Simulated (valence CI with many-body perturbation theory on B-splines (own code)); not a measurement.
## Sg XXXV in brief

Computed by relativistic CI+MBPT: four valence electrons over a frozen Dirac-Fock core [Xe] 4f14, radial functions for each j: 7 s, 7 p, 8 d, 6 f, 4 g, 1 h, with the one-electron correlation potential Σ1, the two-electron term Σ2, the three-electron term Σ3, Breit, model QED; selected CI, second order for the rest, scaled by the run's own slope (own B-spline code, finite nucleus).

The last digits are not significant, and no measured levels were compared; by estimate large intervals hold to a few tenths of a per cent, small ones and those within an open d or f shell to about a per cent. Excitations out of the core, of the other parity, are not computed and may begin above about 115 eV (a cautious bound); beyond it only levels of the ground parity were kept, without lifetimes.

Levels are named by their leading jj configuration (3d3/2^4 stands for four electrons in 3d with j = 3/2), which in mixed levels can hold well under half, so a name can repeat and another be missing.

Rates and lifetimes use the calculated energies. Strong lines usually hold to 10 to 20 %, long lifetimes can be off by a factor of two.

(1) What is the ground level?

(2) What is the ionisation energy?

(3) Name the longest-lived excited levels whose lifetime is computed, and their main decay.

(4) How well does LS coupling describe the low levels?

## Answers

(1) (5d3/2^4) J=0, composition 61 % 5d⁴ ³P + 24 % 5d⁴ ⁵D + 15 % 5d⁴ ¹S.

(2) 1143.8 eV; NIST lists 1143 ± 5 eV (theoretical).

(3) (5d3/2^3 5d5/2) J=3 at 248250 cm⁻¹ lives 51.1 ms, mostly by M1 to (5d3/2^3 5d5/2) J=4. The lifetime of (5d3/2^3 5d5/2) J=4 is too uncertain to give, and may be longer.

(4) Among the lowest 20 levels the leading LS term, summed over configurations, holds 49 % on average. For single configurations the figures are 49 % in LS and 98 % in jj coupling. Terms mix most in the J = 4 level at 235270 cm⁻¹, where the leading one holds 28 %.

Cost: the run behind this took 1.7 min on one thread of Intel Xeon at 2.3 GHz. The host was shared with other jobs, which can slow a run.
